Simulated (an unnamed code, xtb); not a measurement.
One start relaxed at several levels (xtb for GFN2-xTB, else the unnamed code in def2-TZVP; correlated levels with the program's default frozen cores; the unnamed code runs unrestricted): PH4, start shape: seesaw.

```xyz
5

P      0.2371    -0.1444     0.0310
H      0.6687     0.7705     0.9941
H     -0.1946    -1.0594    -0.9321
H      0.1634     0.8832    -0.9123
H     -0.8748    -0.4498     0.8194
```
Charge 0, spin multiplicity 2.

Bonds are judged by distance (1.2 times the sum of covalent radii, 1.32 for bridging hydrogen, 1.5 where pieces are held stiffly; atoms across a flat four-ring of two O, N, S or halogen bridges, and doubly bridged s-block atoms, are not joined).

The multiplicity alone is fixed; the levels may sit in different spatial states.

```tsv
level	first stationary point	lowering from it (kcal/mol)	final structure	point group	P–H bonds (Å)	lowest mode (cm⁻¹)	rough cost (core-s, shared machine)
GFN2-xTB	minimum	0.0	same bonds, four-coordinate with largest angles of 178° and 98°	C2v	1.383 to 1.493	860	-
HF	minimum	0.0	same bonds, four-coordinate with largest angles of 168° and 102°	C2v	1.396 to 1.506	896	3
CAM-B3LYP	minimum	0.0	same bonds, four-coordinate with largest angles of 171° and 100°	C2v	1.404 to 1.516	826	8
MP2	minimum	0.0	same bonds, four-coordinate with largest angles of 170° and 100°	C2v	1.402 to 1.506	864	7
CCSD(T)	minimum	0.0	same bonds, four-coordinate with largest angles of 171° and 100°	C2v	…	…	60
```

Problem. Estimate the withheld CCSD(T) entries.

Solution. 
- CCSD(T), P–H bonds (Å): 1.407 to 1.518
- CCSD(T), lowest mode (cm⁻¹): 840

GFN2-xTB: This xTB method has no spin polarisation; the multiplicity only sets the occupations.
HF: Another start of this set ends 1.74 kcal/mol lower at this level (H3P + H, closest contact H···H 4.67 Å; Cs).
HF: At the end point <S²> = 0.78.
CAM-B3LYP: At the end point <S²> = 0.76.
MP2, CCSD(T): At the end point <S²> of the reference = 0.78.
